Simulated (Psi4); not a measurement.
HO3S, charge -1, singlet, at a GFN2-xTB geometry (a state made from the parent by changing its charge) (a gas-phase anion, which may not be bound at this level); PBE0/6-31G, TDDFT (Psi4 1.11).

Psi4 was given this input:
```
memory 2 GB

molecule {
-1 1
O    -0.30240808    1.37143060    0.14657109
S    -0.22640297   -0.02635727   -0.35152326
O    -0.98667892   -0.96177517    0.49996864
O     1.51679212   -0.40250268   -0.00512147
H     1.80080653    0.36449445    0.49302591
symmetry c1
}

set {
  basis 6-31g
  puream true
  save_jk true
  tdscf_states [5]
  tdscf_tda false
  d_convergence 1e-8
}

energy('td-pbe0')
print_variables()
```

Problem. Predict the main parts of the log of this Psi4 run.

Solution. 
```
   => Loading Basis Set <=

    Name: 6-31G
    Role: ORBITAL
    Keyword: BASIS

         ---------------------------------------------------------
                                   SCF
               by Justin Turney, Rob Parrish, Andy Simmonett
                          and Daniel G. A. Smith
                              RKS Reference
         ---------------------------------------------------------

  ==> Geometry <==

    Molecular point group: c1
    Full point group: C1

    Geometry (in Angstrom), charge = -1, multiplicity = 1:

       Center              X                  Y                   Z               Mass
    ------------   -----------------  -----------------  -----------------  -----------------
         O           -0.280404029620     1.375888623351     0.152531871522    15.994914619570
         S           -0.204398919620    -0.021899246649    -0.345562478478    31.972071174400
         O           -0.964674869620    -0.957317146649     0.505929421522    15.994914619570
         O            1.538796170380    -0.398044656649     0.000839311522    15.994914619570
         H            1.822810580380     0.368952473351     0.498986691522     1.007825032230

  Running in c1 symmetry.

  Rotational constants: A =      0.30316  B =      0.25221  C =      0.15714 [cm^-1]
  Rotational constants: A =   9088.39439  B =   7561.06857  C =   4711.03938 [MHz]
  Nuclear repulsion =  180.195234170741998

  Charge       = -1
  Multiplicity = 1
  Electrons    = 42
  Nalpha       = 21
  Nbeta        = 21

  ==> Algorithm <==

  SCF Algorithm Type is DF.
  DIIS enabled.
  MOM disabled.
  Fractional occupation disabled.
  Guess Type is SAD.
  Energy threshold   = 1.00e-06
  Density threshold  = 1.00e-08
  Integral threshold = 1.00e-12

  ==> Primary Basis <==

  Basis Set: 6-31G
    Blend: 6-31G
    Number of shells: 24
    Number of basis functions: 42
    Number of Cartesian functions: 42
    Spherical Harmonics?: true
    Max angular momentum: 1

  ==> DFT Potential <==

   => LibXC <=

    Version 7.1.2
    S. Lehtola, C. Steigemann, M. J. T. Oliveira, and M. A. L. Marques,  SoftwareX 7, 1–5 (2018) (10.1016/j.softx.2017.11.002)

   => Composite Functional: PBE0 <=

    PBE0 Hyb-GGA Exchange-Correlation Functional

    C. Adamo and V. Barone,  J. Chem. Phys. 110, 6158 (1999) (10.1063/1.478522)
    M. Ernzerhof and G. E. Scuseria,  J. Chem. Phys. 110, 5029 (1999) (10.1063/1.478401)

    Deriv               =              1
    GGA                 =           TRUE
    Meta                =          FALSE

    Exchange Hybrid     =           TRUE
    MP2 Hybrid          =          FALSE

   => Exchange Functionals <=

    0.7500   Perdew, Burke & Ernzerhof

   => Exact (HF) Exchange <=

    0.2500               HF

   => Correlation Functionals <=

    1.0000   Perdew, Burke & Ernzerhof

   => LibXC Density Thresholds  <==

    XC_HYB_GGA_XC_PBEH:  1.00E-15

   => Molecular Quadrature <=

    Radial Scheme          =       TREUTLER
    Pruning Scheme         =           NONE
    Nuclear Scheme         =       TREUTLER

    Blocking Scheme        =         OCTREE
    BS radius alpha        =              1
    Pruning alpha          =              1
    Radial Points          =             75
    Spherical Points       =            302
    Total Points           =         107664
    Total Blocks           =            857
    Max Points             =            256
    Max Functions          =             41
    Weights Tolerance      =       1.00E-15

   => Loading Basis Set <=

    Name: (6-31G AUX)
    Role: JKFIT
    Keyword: DF_BASIS_SCF

  ==> Integral Setup <==

  SCF_SUBTYPE=INCORE selected. In-core MEM_DF algorithm will be used.
  Using in-core AOs.

  ==> MemDFJK: Density-Fitted J/K Matrices <==

    J tasked:                   Yes
    K tasked:                   Yes
    wK tasked:                   No
    Algorithm:                 Core
    Schwarz Cutoff:           1E-12
    Mask sparsity (%):       0.6803
[...]
  @DF-RKS Final Energy:  -623.84220572675122
    Total Energy =                       -623.8422057267511036
[...]

******************************************************************************************
**********                               WARNING                                **********
**********  Length-gauge rotatory strengths are **NOT** gauge-origin invariant  **********
******************************************************************************************

                                    Excitation Energy         Total Energy        Oscillator Strength             Rotatory Strength
     #   Sym: GS->ES (Trans)        au              eV              au          au (length)    au (velocity)    au (length)    au (velocity)
    ---- -------------------- --------------- --------------- --------------- --------------- --------------- --------------- ---------------
     1        A->A (1 A)       0.20110         5.47226        -623.64110       0.0389          0.0284         -0.0142          0.0167
     2        A->A (1 A)       0.22782         6.19930        -623.61439       0.0019          0.0049          0.0021          0.0007
     3        A->A (1 A)       0.25242         6.86859        -623.58979       0.0060          0.0065         -0.0168         -0.0076
     4        A->A (1 A)       0.27124         7.38088        -623.57096       0.0086          0.0146          0.0209         -0.0138
     5        A->A (1 A)       0.28141         7.65758        -623.56079       0.0283          0.0361         -0.0080         -0.0156

Contributing excitations and de-excitations
Only contributions with abs(coeff) > 1.00e-01 will be printed:

Excited State    1 (1 A):   0.20110 au   226.57 nm f = 0.0389
  Sums of squares: Xssq =  1.005744e+00; Yssq =  5.743855e-03; Xssq - Yssq =  1.000000e+00
     18a  ->  22a     0.256416 ( 6.575%)
     21a  ->  22a    -0.956866 (91.559%)

Excited State    2 (1 A):   0.22782 au   200.00 nm f = 0.0019
  Sums of squares: Xssq =  1.000902e+00; Yssq =  9.024830e-04; Xssq - Yssq =  1.000000e+00
     19a  ->  22a     0.413484 (17.097%)
     20a  ->  22a    -0.904154 (81.749%)

Excited State    3 (1 A):   0.25242 au   180.51 nm f = 0.0060
  Sums of squares: Xssq =  1.002266e+00; Yssq =  2.266183e-03; Xssq - Yssq =  1.000000e+00
     17a  ->  22a     0.425300 (18.088%)
     18a  ->  22a    -0.217426 ( 4.727%)
     19a  ->  22a     0.765089 (58.536%)
     20a  ->  22a     0.311581 ( 9.708%)
     20a  ->  25a    -0.109789 ( 1.205%)
     21a  ->  24a    -0.227096 ( 5.157%)

Excited State    4 (1 A):   0.27124 au   167.98 nm f = 0.0086
  Sums of squares: Xssq =  1.002087e+00; Yssq =  2.087203e-03; Xssq - Yssq =  1.000000e+00
     17a  ->  22a     0.699063 (48.869%)
     18a  ->  22a    -0.437898 (19.175%)
     19a  ->  22a    -0.305334 ( 9.323%)
     20a  ->  22a    -0.161555 ( 2.610%)
     21a  ->  23a    -0.264081 ( 6.974%)
     21a  ->  24a     0.294160 ( 8.653%)

Excited State    5 (1 A):   0.28141 au   161.91 nm f = 0.0283
  Sums of squares: Xssq =  1.000939e+00; Yssq =  9.393936e-04; Xssq - Yssq =  1.000000e+00
     17a  ->  22a     0.110379 ( 1.218%)
     21a  ->  23a     0.923919 (85.363%)
     21a  ->  24a     0.247979 ( 6.149%)

******************************************************************************************
**********                               WARNING                                **********
**********       The names of excited state variables changed between 1.5       **********
**********     and 1.6. For a quick solution, remove the symmetry specifier     **********
**********   from the variable name. For full details, see 'Notes on Psivars'   **********
**********                        in the documentation.                         **********
******************************************************************************************

  Variable Map:
  ----------------------------------------------------------------------------
[...]
  Array Variable Map:
  ----------------------------------------------------------------------------
[...]
[...]
```
